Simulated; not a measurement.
Results of a calculation; reference values are marked as such.
All-electron atom: Rn in [Rn] (the NIST ground configuration).

Level of theory: scalar-relativistic Kohn-Sham, r2SCAN, spin-polarised, spherical densities, finite nucleus; meta-GGA in the generalised Kohn-Sham scheme; Fermi nuclear charge, rms radius 5.6915 fm (a radial shooting solver on a logarithmic mesh with Libxc functionals).

Energy parts (Ry):
| part | energy |
|---|---|
| total | -47100.4208 |
| kinetic | 53974.7997 |
| electron-nucleus | -118138.7940 |
| Hartree | 17903.7709 |
| exchange-correlation | -840.1974 |

Orbitals (lengths in bohr, moments of r in powers of bohr):
orbital  occ.  eigenvalue (Ry)      <r^2>      <r>       <r^4>
1s          2        -7252.032  0.0003154  0.01504   2.787e-07
2s          2        -1323.028   0.004752  0.06324  0.00003937
2p          6        -1122.023   0.004120  0.05800  0.00003380
3s          2        -325.4398    0.03043   0.1630    0.001397
3p          6        -268.3740    0.03194   0.1659    0.001598
3d         10        -213.4909    0.02653   0.1506    0.001231
4s          2        -78.15674     0.1434   0.3565     0.02948
4p          6        -59.39793     0.1650   0.3813     0.03995
4d         10        -38.65642     0.1830   0.3986     0.05221
4f         14        -16.09146     0.1964   0.4073     0.07212
5s          2        -15.07166     0.6650   0.7712      0.6279
5p          6         -9.60467     0.8541   0.8716       1.063
5d         10         -3.48018      1.329    1.077       2.836
6s          2         -1.65534      3.986    1.880       24.09
6p          6         -0.59141      6.959    2.466       79.10

The highest occupied level is 6p at -8.047 eV. The density falls to 0.001 e/bohr^3 at r = 4.55 bohr. Summed over all electrons, <r^2> = 75.88 bohr^2, which gives a Langevin (diamagnetic) susceptibility term of -60.1 x 10^-6 cm^3/mol. The electron density at the nucleus is 4.092e+06 e/bohr^3 (large components only).

Run time: the calculation behind this took 0.29 s of wall time on one thread (processor not recorded).
